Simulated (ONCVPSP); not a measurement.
PW91 ONCV dataset for Ta (Z = 73), scalar-relativistic all-electron reference.

Ta, optimised norm-conserving Vanderbilt (ONCV), made with ONCVPSP 4.0.1 (PW91, scalar-relativistic). Core [Xe] 4f14, reference 5d3 6s2. Waves: 6s: rc 2.95 bohr, ncon 4, nbas 8, qcut 2.9 1/bohr, 2 projectors, debl 0.5 Ha; p scattering state at 0.15 Ha: rc 3.00 bohr, ncon 4, nbas 8, qcut 3.1 1/bohr, 1 projector; 5d: rc 1.80 bohr, ncon 4, nbas 7, qcut 6.2 1/bohr, 1 projector. Local part: polynomial inside 1.25 bohr (lpopt 5, dvloc0 -1 Ha). Core correction: Teter function, fcfact 3.25, rcfact 1.5.

All-electron outer shells of the reference configuration (PW91, scalar-relativistic, ld1.x):

| shell | level (eV) | outermost node (bohr) | outermost maximum (bohr) |
| --- | --- | --- | --- |
| 4f | -24.76 | – | 0.44 |
| 6s | -5.49 | 1.32 | 2.78 |
| 5d | -3.64 | 0.65 | 1.58 |

Problem. Does this generation succeed?

Solution. No. ONCVPSP 4.0.1 stopped with "ERROR pspot: first pseudo wave function has node, program will stop": the optimised pseudo-wave of the first projector has a node, so the radial equation cannot be inverted for a potential. It happened in the s channel.

Time and hardware: the ONCVPSP run behind this lasted 0.56 s of wall time on one thread (processor not recorded).
